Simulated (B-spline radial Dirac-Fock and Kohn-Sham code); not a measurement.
Dipole and non-dipole photoemission parameters of Ts 6d5/2

System: the Ts atom, configuration [Rn] 5f14 6d10 7s2 7p5 (predicted ground configuration); threshold 33.14 eV (orbital energy of the model). Calculated with a radial B-spline solver, using Dirac-Hartree-Slater photoionisation with a Latter tail; cross sections with all multipoles, angular parameters from the dipole term and its interference with E2.

For linearly polarised light dσ/dΩ = σ/(4π) [1 + β P₂(cos θ) + (δ + γ cos²θ) sin θ cos φ], with θ from the polarisation vector and φ the angle between the beam and the projection of the electron momentum on the plane normal to the polarisation.

```tsv
hν (eV)	σ (kb)	β	γ	δ
62.4	12100	0.953	-0.024	0.006
68	8740	1.127	-0.008	0.013
76	5680	1.340	0.086	0.023
83.5	3930	1.505	0.098	0.007
97.2	2170	1.737	-0.023	0.000
113	1220	1.909	-0.013	0.006
120	970	1.955	0.021	0.007
200	151	1.172	0.602	-0.057
300	68.5	-0.382	0.163	-0.021
400	56.5	-0.394	-0.078	0.050
591	45.8	0.174	0.098	0.070
710	?	?	?	?
997	29.1	0.819	0.332	0.030
1140	25.0	0.939	0.332	0.020
1150	24.7	0.947	0.331	0.019
1380	19.7	1.083	0.292	0.007
1486.9	17.8	1.132	0.266	0.004
1530	17.1	1.149	0.255	0.003
1630	15.6	1.186	0.230	0.000
1880	12.6	1.259	0.166	-0.003
2000	11.4	1.286	0.138	-0.004
3680	3.83	1.450	-0.026	0.006
4200	2.93	1.463	-0.008	0.012
4750	2.26	1.469	0.032	0.018
6000	1.34	1.466	0.168	0.032
9251.7	0.468	1.418	0.611	0.070
11000	0.298	1.385	0.851	0.091
11100	0.291	1.383	0.865	0.092
12000	0.236	1.366	0.984	0.103
14100	0.151	1.326	1.245	0.129
```

**Question.** Give the values at 710 eV.

**Answer.** σ = 40.1 kb, β = 0.433, γ = 0.216, δ = 0.059.
